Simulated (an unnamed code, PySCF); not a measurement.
This triplet is an excited state, 2.57 eV above the relaxed singlet at the level frozen-core CCSD(T)/cc-pVTZ // PBE0-D3(BJ)/def2-TZVP (unnamed code).

All values below come from PBE0-D3(BJ)/def2-TZVP (PySCF).

```python
import json, numpy as np
from pyscf import gto, dft
from fastk import lowrank_exchange
atoms = """
C     -1.939703    -0.128954     0.187663
N     -0.792303     0.109828     0.033099
Si     0.819273     0.578926    -0.219823
F      1.912733    -0.559799    -0.000939
"""
def scf(charge, spin, dm0=None):
    mol = gto.M(atom=atoms, basis='def2-tzvp', ecp={}, charge=charge, spin=spin, verbose=4, max_memory=1680)
    mf = dft.KS(mol, xc='pbe0').density_fit(auxbasis="def2-universal-jkfit")
    mf.disp = 'd3bj'
    mf.grids.level = 3
    mf.conv_tol = 1e-8
    mf.max_cycle = 60
    mf.kernel(dm0)
    if not mf.converged:
        mf = mf.newton().run(mf.mo_coeff, mf.mo_occ).undo_soscf()
    return mf
mf = scf(0, 2)
lowrank_exchange(mf)  # same exchange matrices as the stock routine, built faster for response steps
mo, _, stable, _ = mf.stability(return_status=True)
if not stable:
    mf.kernel(mf.make_rdm1(mo, mf.mo_occ))
e, occ = np.ravel(mf.mo_energy), np.ravel(mf.mo_occ)
ev = 27.211386245988
occupied, empty = np.sort(e[occ > 0]) * ev, np.sort(e[occ == 0]) * ev
print("highest occupied levels (eV):", np.round(occupied[-6:], 3))
print("lowest empty levels (eV):", np.round(empty[:6], 3))
res = dict(converged=bool(mf.converged), energy=mf.e_tot, dispersion=float(mf.get_dispersion()) if mf.do_disp() else 0.0, nlc=bool(mf.do_nlc()), nao=mf.mol.nao, cycles=mf.cycles,
           occupied=occupied[-8:].tolist(), empty=empty[:8].tolist(), dipole=mf.dip_moment().tolist(), s2=float(mf.spin_square()[0]),
           mulliken=mf.mulliken_pop(verbose=3)[1].tolist(), meta_lowdin=mf.mulliken_meta(verbose=3)[1].tolist())
res["spin_pop"] = mf.mulliken_spin_pop(verbose=3)[1].tolist()
json.dump(res, open("result.json", "w"))
```

Output (fastk is a local helper that only speeds up exchange builds; the second block of atomic charges is the meta-Löwdin one):

```
nuclear repulsion = 125.96148991663
number of shells = 46
number of NR pGTOs = 201
number of NR cGTOs = 130
basis = def2-tzvp
ecp = {}

******** <class 'pyscf.df.df_jk.DFUKS'> ********
method = DFUKS
initial guess = minao
damping factor = 0
level_shift factor = 0
DIIS = <class 'pyscf.scf.diis.CDIIS'>
diis_start_cycle = 1
diis_space = 8
diis_damp = 0
SCF conv_tol = 1e-08
SCF conv_tol_grad = None
SCF max_cycles = 60
direct_scf = False
number electrons alpha = 19  beta = 17
XC library pyscf.dft.libxc version 7.1.2
    S. Lehtola, C. Steigemann, M. J. T. Oliveira, and M. A. L. Marques,  SoftwareX 7, 1–5 (2018)
XC functionals = pbe0
    C. Adamo and V. Barone,  J. Chem. Phys. 110, 6158 (1999)
    M. Ernzerhof and G. E. Scuseria,  J. Chem. Phys. 110, 5029 (1999)
radial grids:
    Treutler-Ahlrichs [JCP 102, 346 (1995); DOI:10.1063/1.469408] (M4) radial grids

becke partition: Becke, JCP 88, 2547 (1988); DOI:10.1063/1.454033
grids dens level: 3
symmetrized grids: False
small_rho_cutoff = 0
tot grids = 61464
******** <class 'pyscf.df.df.DF'> ********
auxbasis = def2-universal-jkfit
Calc dispersion correction with DFTD3.
Parameters: xc=pbe0, version=d3bj, atm=False
init E= -482.281978446374
  alpha nocc = 19  HOMO = -0.118968037750676  LUMO = -0.071336932104305
  beta  nocc = 17  HOMO = -0.348004646053283  LUMO = -0.250466559912979

WARN: HOMO -0.118968037750676 >= LUMO -0.250466559912979

cycle= 1 E= -481.794757652058  delta_E= 0.487  |g|= 0.422  |ddm|= 1.49
  alpha nocc = 19  HOMO = -0.221971525672394  LUMO = -0.019456660091457
  beta  nocc = 17  HOMO = -0.284182128647544  LUMO = -0.225331468342219

WARN: HOMO -0.221971525672394 >= LUMO -0.225331468342219

cycle= 2 E= -481.654124024106  delta_E= 0.141  |g|= 0.747  |ddm|= 0.838
  alpha nocc = 19  HOMO = -0.20712083644279  LUMO = -0.0366226064035993
  beta  nocc = 17  HOMO = -0.342133480369874  LUMO = -0.197658151521679
  HOMO = -0.207120836443  LUMO = -0.197658151522  gap/eV = 0.25749
cycle= 3 E= -481.872347530858  delta_E= -0.218  |g|= 0.0887  |ddm|= 0.547
  alpha nocc = 19  HOMO = -0.211117432987372  LUMO = -0.0317640375297281
  beta  nocc = 17  HOMO = -0.328870010111899  LUMO = -0.194353283427937
  HOMO = -0.211117432987  LUMO = -0.194353283428  gap/eV = 0.45618
cycle= 4 E= -481.874844529367  delta_E= -0.0025  |g|= 0.0662  |ddm|= 0.0962
  alpha nocc = 19  HOMO = -0.210932520295046  LUMO = -0.0307113312260554
  beta  nocc = 17  HOMO = -0.338454899230527  LUMO = -0.181452751714467
  HOMO = -0.210932520295  LUMO = -0.181452751714  gap/eV = 0.80219
cycle= 5 E= -481.877282551123  delta_E= -0.00244  |g|= 0.00805  |ddm|= 0.0656
  alpha nocc = 19  HOMO = -0.213019355851266  LUMO = -0.0315306946307275
  beta  nocc = 17  HOMO = -0.340584719032059  LUMO = -0.180257170873013
  HOMO = -0.213019355851  LUMO = -0.180257170873  gap/eV = 0.89150
cycle= 6 E= -481.877403270731  delta_E= -0.000121  |g|= 0.00323  |ddm|= 0.0235
  alpha nocc = 19  HOMO = -0.212953244853615  LUMO = -0.0315484367438499
  beta  nocc = 17  HOMO = -0.341628862451799  LUMO = -0.179280990365086
  HOMO = -0.212953244854  LUMO = -0.179280990365  gap/eV = 0.91627
cycle= 7 E= -481.8774233361  delta_E= -2.01e-05  |g|= 0.00168  |ddm|= 0.0111
  alpha nocc = 19  HOMO = -0.213016910444971  LUMO = -0.0312652480630885
  beta  nocc = 17  HOMO = -0.341311653080908  LUMO = -0.179326656467268
  HOMO = -0.213016910445  LUMO = -0.179326656467  gap/eV = 0.91676
cycle= 8 E= -481.877425940844  delta_E= -2.6e-06  |g|= 0.000787  |ddm|= 0.00281
  alpha nocc = 19  HOMO = -0.213002657645795  LUMO = -0.0313783261517921
  beta  nocc = 17  HOMO = -0.341626205939122  LUMO = -0.179289121618417
  HOMO = -0.213002657646  LUMO = -0.179289121618  gap/eV = 0.91739
cycle= 9 E= -481.877426903242  delta_E= -9.62e-07  |g|= 0.000249  |ddm|= 0.00152
  alpha nocc = 19  HOMO = -0.21300480705608  LUMO = -0.0313827595636461
  beta  nocc = 17  HOMO = -0.341639274132383  LUMO = -0.179259071806186
  HOMO = -0.213004807056  LUMO = -0.179259071806  gap/eV = 0.91827
cycle= 10 E= -481.877427080977  delta_E= -1.78e-07  |g|= 9.71e-05  |ddm|= 0.000682
  alpha nocc = 19  HOMO = -0.213004709566128  LUMO = -0.0313821090513688
  beta  nocc = 17  HOMO = -0.341641423041665  LUMO = -0.179252606885392
  HOMO = -0.213004709566  LUMO = -0.179252606885  gap/eV = 0.91844
cycle= 11 E= -481.877427110175  delta_E= -2.92e-08  |g|= 4.8e-05  |ddm|= 0.000318
  alpha nocc = 19  HOMO = -0.212999956461118  LUMO = -0.0313895720343849
  beta  nocc = 17  HOMO = -0.341647189789363  LUMO = -0.179254394351595
  HOMO = -0.212999956461  LUMO = -0.179254394352  gap/eV = 0.91826
cycle= 12 E= -481.877427113485  delta_E= -3.31e-09  |g|= 2.26e-05  |ddm|= 9.97e-05
  alpha nocc = 19  HOMO = -0.213002069145794  LUMO = -0.0313882113271378
  beta  nocc = 17  HOMO = -0.341644144555829  LUMO = -0.179254282633266
  HOMO = -0.213002069146  LUMO = -0.179254282633  gap/eV = 0.91832
Extra cycle  E= -481.877427113762  delta_E= -2.76e-10  |g|= 2.71e-05  |ddm|= 3.54e-05
converged SCF energy = -481.877427113762  <S^2> = 2.0058637  2S+1 = 3.0039066
uhf_internal: lowest eigs of H = [0.1842314  0.21157773 0.27532222]
<class 'pyscf.df.df_jk.DFUKS'> wavefunction is stable in the internal stability analysis
highest occupied levels (eV): [-11.303 -11.262 -10.081  -9.297  -9.206  -5.796]
lowest empty levels (eV): [-4.878 -1.866 -1.4   -0.854 -0.135  0.496]
Calc dispersion correction with DFTD3.
Parameters: xc=pbe0, version=d3bj, atm=False
Dipole moment(X, Y, Z, Debye):  1.99918,  1.54752, -0.57256
 ** Mulliken atomic charges   ( Nelec_alpha | Nelec_beta ) **
charge of  0C =     -0.14945  (     3.18958      2.95987 )
charge of  1N =     -0.03453  (     3.50552      3.52900 )
charge of  2Si =      0.43551  (     7.63796      5.92653 )
charge of  3F =     -0.25153  (     4.66694      4.58459 )
 ** Mulliken pop alpha/beta on meta-lowdin orthogonal AOs **
 ** Mulliken atomic charges   ( Nelec_alpha | Nelec_beta ) **
charge of  0C =     -0.03555  (     3.12916      2.90639 )
charge of  1N =     -0.32328  (     3.65358      3.66970 )
charge of  2Si =      0.81426  (     7.43087      5.75487 )
charge of  3F =     -0.45543  (     4.78639      4.66904 )
 ** Mulliken Spin Density (per atom)  **
spin density of  0 C =      0.22971
spin density of  1 N =     -0.02348
spin density of  2 Si =      1.71142
spin density of  3 F =      0.08236
```

Cost: about 50 core-seconds (a rough figure).
